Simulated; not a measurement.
The nuclear charge of the californium ion Cf2+ is varied continuously with 96 electrons held in [Rn] 5f10. Method: Dirac Kohn-Sham, PBE, spin-unpolarised, spherical densities, finite nucleus; open shells are shared between the two j in proportion to 2j + 1; Fermi nuclear charge, rms radius 5.84 fm (estimated from 0.836 A^(1/3) + 0.57 fm); computed with a radial shooting solver on a logarithmic mesh with Libxc functionals. By the Hellmann-Feynman theorem dE/dZ = E(electron-nucleus)/Z, the electronic potential at the nucleus (averaged over a nucleus of fixed radius).

| Z | E (hartree) | E(electron-nucleus)/Z (hartree) | HOMO | e(HOMO) (eV) | <r> HOMO (bohr) |
|---|---|---|---|---|---|
| 97.5 | -32634.6353 | -876.239 | 5f7/2 | -10.793 | 1.274 |
| 97.75 | -32854.2196 | -880.437 | 5f7/2 | -14.023 | 1.238 |
| 98 | -33074.8551 | -884.650 | 5f7/2 | -17.446 | 1.207 |
| 98.25 | -33296.5458 | -888.879 | 5f7/2 | -21.042 | 1.179 |
| 98.5 | -33519.2958 | -893.124 | 5f7/2 | -24.796 | 1.154 |
| 98.75 | -33743.1092 | -897.387 | 5f7/2 | -28.698 | 1.131 |
| 99 | -33967.9906 | -901.667 | 5f7/2 | -32.738 | 1.110 |

The central difference of E at Z = 98 is -884.652 hartree, to compare with the third column; the second derivative is -16.9 hartree.

Cost: 7 timed runs behind this needed 0.18 to 0.2 s of wall time each (median 0.18 s), on one thread (processor not recorded).
